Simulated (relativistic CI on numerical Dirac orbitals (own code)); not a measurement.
**One change at a time: Rg82+**

Base calculation: Dirac-Coulomb-Breit CI, orbitals from a KLI potential per configuration, model QED (radiative potential, 1s self-energy scaled to tabulated hydrogen-like ionisation energies up to Z = 110 and extrapolated), unscaled Slater integrals.

Configuration list (outside the closed core [Ar]): 3d¹⁰4s, 3d¹⁰4p, 3d¹⁰4d, 3d¹⁰4f, 3d¹⁰5s, 3d¹⁰5p, 3d¹⁰5d, 3d⁹4s², 3d¹⁰5f, 3d¹⁰5g, 3d⁹4p², 3d⁸4s4p², 3d⁹4p4d, 3d¹⁰6s, 3d⁹4s4p, 3d⁸4s4d². Levels of other configurations are missing.

Variants: (1) valence Slater integrals scaled by 0.9; (2) QED terms removed. Shifts of the energy above 3d¹⁰4s ²S1/2, in eV, for the lowest level and the first level of each name with at least 55 % of one term (blank where a level changes its place among those of its configuration and J or its character, or is not in the variant):

```
        Level     Base   Δ(1)   Δ(2)
 3d¹⁰4s ²S1/2     0.00   0.00   0.00
3d¹⁰4p ²P°1/2   205.38  -0.14  +6.03
3d¹⁰4p ²P°3/2  1134.76  -0.14  +6.24
 3d¹⁰4d ²D3/2  1416.84  -0.13  +8.21
 3d¹⁰4d ²D5/2  1585.33  -0.13  +7.91
3d¹⁰4f ²F°5/2  1870.64  -0.13  +8.35
3d¹⁰4f ²F°7/2  1924.84  -0.13  +8.18
 3d¹⁰5s ²S1/2  3185.43  -0.14  +4.28
3d¹⁰5p ²P°1/2  3285.57  -0.11  +7.11
3d¹⁰5p ²P°3/2  3729.36  -0.12  +7.16
 3d¹⁰5d ²D3/2  3866.52  -0.14  +8.13
 3d⁹4s² ²D5/2  3866.75  +0.26  -8.15
 3d¹⁰5d ²D5/2  3950.00  -0.14  +7.99
3d¹⁰5f ²F°5/2  4078.59  -0.14  +8.22
```

At this charge energies of transitions that change n are usually good to better than 1 %, and those within a shell (Δn = 0) to a few per cent.

Ionisation energy from the two ground configurations alone: base 7965.87 eV; QED terms removed 7974.05 eV.

LS names give the leading component of a level, which can be under half, so a name can repeat, a term be missing and a line seem to break the LS rules.

Time and hardware: 3 timed runs behind this needed 0.63 to 0.91 s of wall time each, on one thread (processor not recorded).
